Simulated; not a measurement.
`FC(F)(F)c1ccc(-c2ccc(-c3ccc(-c4ccc(-c5ccc(-c6ccc(C(F)(F)F)nc6)nc5)nc4)nc3)nc2)nc1`, relaxed as a singlet with RKS r2SCAN-D4/def2-SVP, starting from the GFN2-xTB geometry. Force threshold 0.03 eV/Å.

Single mean-field runs in def2-SVP are fitted with def2-universal-jkfit.

Start:

Cartesian coordinates in Å:
```
F 7.947 7.095 8.631
C 8.453 5.896 8.308
F 8.741 5.275 9.461
F 9.635 6.137 7.707
C 7.532 5.099 7.433
C 7.435 3.717 7.560
C 6.584 3.036 6.711
C 5.857 3.755 5.757
C 4.930 3.113 4.824
C 4.628 3.727 3.606
C 3.747 3.120 2.737
C 3.173 1.898 3.100
C 2.232 1.185 2.236
C 2.059 -0.195 2.370
C 1.163 -0.850 1.553
C 0.440 -0.112 0.610
C -0.529 -0.734 -0.293
C -1.172 -1.936 -0.001
C -2.067 -2.463 -0.909
C -2.309 -1.779 -2.103
C -3.243 -2.286 -3.110
C -3.569 -3.637 -3.225
C -4.476 -4.039 -4.186
C -5.042 -3.080 -5.027
C -6.009 -3.434 -6.071
C -6.816 -4.568 -5.998
C -7.692 -4.844 -7.034
C -7.727 -3.959 -8.104
C -8.684 -4.209 -9.244
F -8.441 -3.466 -10.320
F -8.655 -5.496 -9.643
F -9.960 -3.969 -8.880
N -6.979 -2.869 -8.183
C -6.146 -2.614 -7.198
N -4.706 -1.792 -4.941
C -3.847 -1.413 -4.024
N -1.715 -0.614 -2.370
C -0.865 -0.116 -1.503
N 0.605 1.205 0.482
C 1.459 1.825 1.264
N 3.460 1.313 4.264
C 4.297 1.897 5.092
N 5.978 5.078 5.637
C 6.782 5.730 6.444
H 8.014 3.195 8.306
H 6.500 1.964 6.774
H 5.097 4.668 3.362
H 3.522 3.570 1.783
H 2.637 -0.726 3.110
H 1.040 -1.919 1.630
H -0.998 -2.442 0.938
H -2.593 -3.377 -0.679
H -3.103 -4.373 -2.588
H -4.714 -5.085 -4.299
H -6.781 -5.218 -5.137
H -8.332 -5.712 -7.018
H -5.549 -1.719 -7.292
H -3.613 -0.359 -3.993
H -0.407 0.828 -1.766
H 1.510 2.897 1.120
H 4.449 1.376 6.028
H 6.833 6.802 6.303
```

```tsv
step	energy (eV)	largest force component (eV/Å)	SCF passes
1	-58645.4335	0.690	21
2	-58645.6679	0.192	21
3	-58645.7004	0.061	20
4	-58645.7153	0.153	21
5	-58645.7292	0.414	20
6	-58645.7385	0.221	22
7	-58645.7494	0.053	21
8	-58645.7591	0.058	21
9 (rejected)	-58645.7393	0.839	21
10 (rejected)	-58645.7520	0.300	22
11	-58645.7620	0.036	21
12	-58645.7635	0.144	20
13	-58645.7645	0.133	22
14	-58645.7661	0.075	21
15	-58645.7672	0.050	21
16	-58645.7677	0.055	21
17	-58645.7680	0.046	22
18	-58645.7683	0.013	22
```

Force components are those of the run's own axes.

End:

```xyz
62

F     8.200    7.206    8.497
C     8.622    5.946    8.297
F     8.802    5.376    9.501
F     9.831    6.024    7.711
C     7.652    5.168    7.457
C     7.446    3.801    7.660
C     6.568    3.123    6.822
C     5.909    3.830    5.797
C     4.959    3.181    4.868
C     4.437    3.893    3.772
C     3.547    3.271    2.908
C     3.175    1.932    3.143
C     2.235    1.197    2.272
C     1.924   -0.149    2.539
C     1.035   -0.827    1.717
C     0.449   -0.154    0.626
C    -0.514   -0.804   -0.285
C    -1.034   -2.092   -0.074
C    -1.939   -2.630   -0.983
C    -2.319   -1.874   -2.108
C    -3.274   -2.379   -3.115
C    -3.719   -3.710   -3.165
C    -4.627   -4.099   -4.144
C    -5.089   -3.148   -5.073
C    -6.059   -3.484   -6.139
C    -6.716   -4.721   -6.223
C    -7.615   -4.956   -7.262
C    -7.827   -3.932   -8.187
C    -8.782   -4.100   -9.348
F    -8.144   -3.991  -10.522
F    -9.377   -5.309   -9.321
F    -9.748   -3.173   -9.324
N    -7.218   -2.745   -8.131
C    -6.363   -2.529   -7.136
N    -4.656   -1.874   -5.036
C    -3.787   -1.509   -4.102
N    -1.831   -0.635   -2.309
C    -0.971   -0.127   -1.437
N     0.751    1.132    0.364
C     1.605    1.773    1.151
N     3.668    1.252    4.196
C     4.519    1.852    5.017
N     6.117    5.148    5.610
C     6.957    5.791    6.411
H     7.966    3.278    8.467
H     6.404    2.053    6.964
H     4.748    4.929    3.625
H     3.148    3.825    2.056
H     2.397   -0.633    3.396
H     0.805   -1.875    1.921
H    -0.752   -2.678    0.805
H    -2.356   -3.623   -0.803
H    -3.350   -4.454   -2.455
H    -4.955   -5.140   -4.189
H    -6.544   -5.503   -5.479
H    -8.144   -5.907   -7.352
H    -5.871   -1.553   -7.095
H    -3.455   -0.466   -4.103
H    -0.596    0.884   -1.632
H     1.799    2.817    0.876
H     4.866    1.240    5.858
H     7.089    6.865    6.229
```

By distances, no bond broke or formed. The bond that changes most is C44–H62, from 1.08 to 1.10 Å (atoms count from 1).

No frequencies were taken in this run, so the end may be a saddle point.

It took 3.2 min on 2 threads of AMD EPYC 7R13 on a shared host and a share (18 GiB) of an NVIDIA H100 80GB HBM3, peak host memory 1.2 GiB.
